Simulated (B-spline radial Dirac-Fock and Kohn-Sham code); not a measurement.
# Radiative decay of the 3p3/2 hole in Rn²⁺

System: radon as Rn²⁺ in the configuration [Xe] 4f14 5d10 6s2 6p4, inside a Watson sphere of charge -2 and radius 2.4 Å (a model of the Madelung potential; inside it an electron's potential energy is raised by 12.0 eV).

Method: a relativistic independent-particle model: LDA orbitals of the hole state, radiative multipoles to third order, Auger rates from the Coulomb interaction with a continuum orbital, Dirac-Fock energies. Computed with a radial finite-basis atomic code.

| line | multipole | energy (eV) | rate (s⁻¹) | share (%) |
| --- | --- | --- | --- | --- |
| M3-M4 | E1 | 522.1 | 2.14e+11 | 0.155 |
| M3-M5 | E1 | 650.1 | 3.92e+12 | 2.85 |
| M3-N1 | E1 | 2438.3 | 2.08e+13 | 15.1 |
| M3-N2 | E2 | 2582.0 | 6.37e+10 | 0.0464 |
| M3-N3 | E2 | 2739.3 | 5.35e+10 | 0.0389 |
| M3-N4 | E1 | 2971.8 | 1.03e+13 | 7.52 |
| Mγ | E1 | 3001.1 | 7.90e+13 | 57.5 |
| M3-N6 | E2 | 3306.9 | 1.59e+11 | 0.116 |
| M3-N7 | E2 | 3313.7 | 9.42e+11 | 0.686 |
| M3-O1 | E1 | 3321.2 | 4.91e+12 | 3.57 |
| M3-O4 | E1 | 3488.2 | 1.85e+12 | 1.34 |
| M3-O5 | E1 | 3492.7 | 1.43e+13 | 10.4 |
| M3-P1 | E1 | 3518.7 | 9.04e+11 | 0.657 |

The listed lines hold 100.0 % of the radiative rate. The radiative width is 0.0905 eV in the length form and 0.0898 eV in the velocity form; the two differ because the transition energies are not eigenvalue differences of the potential that gave the orbitals.
